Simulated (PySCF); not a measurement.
C₃H₁₀O₃Sn, triplet, at the geometry of the source list (a higher spin typed on purpose: for a closed-shell molecule this is an excited state) (all electrons, no relativity).

Input for PySCF:
```python
from pyscf import gto, scf

mol = gto.M(
    atom='''
C    -1.067800   -1.509700   -0.604200
C    -1.053300   -0.204200    0.152600
C    -1.641800    0.943800   -0.631400
Sn    1.057100    0.273000    0.716100
O     2.259000   -0.038800   -0.857600
O     1.842900   -0.867200    2.139400
O     1.483700    2.144800    1.248200
H    -0.512800   -1.425200   -1.533700
H    -0.635600   -2.315800   -0.015000
H    -2.098300   -1.774100   -0.840400
H    -1.549000   -0.308600    1.120100
H    -2.693300    0.736900   -0.829000
H    -1.134100    1.063600   -1.586100
H    -1.579500    1.879600   -0.078200
H     3.170600    0.208300   -0.712700
H     2.459900   -1.521000    1.804800
H     1.692500    2.714600    0.507000
''',
    basis='sto-3g',
    charge=0,
    spin=2,
    verbose=4,
)

mf = scf.UHF(mol)
mf.kernel()
```

Predict the HOMO energy from HF/STO-3G run with PySCF.

-0.53 eV

Give the number of basis functions at the level HF/STO-3G.

67

Estimate the nuclear repulsion energy that HF/STO-3G returns for this input.

796.3728 Eh

Predict the Mulliken (on the basis functions themselves) charges in atom order from HF/STO-3G.

C1 -0.20, C2 -0.08, C3 -0.20, Sn4 0.95, O5 -0.51, O6 -0.37, O7 -0.45, H8 0.07, H9 0.06, H10 0.07, H11 0.05, H12 0.07, H13 0.06, H14 0.07, H15 0.12, H16 0.16, H17 0.13

What is the computed dipole moment (HF/STO-3G)?

1.57 D

Predict the total energy from HF/STO-3G.

-6302.6274 Eh

These values belong to the state on which the SCF converged, which isn't shown to be the lowest.
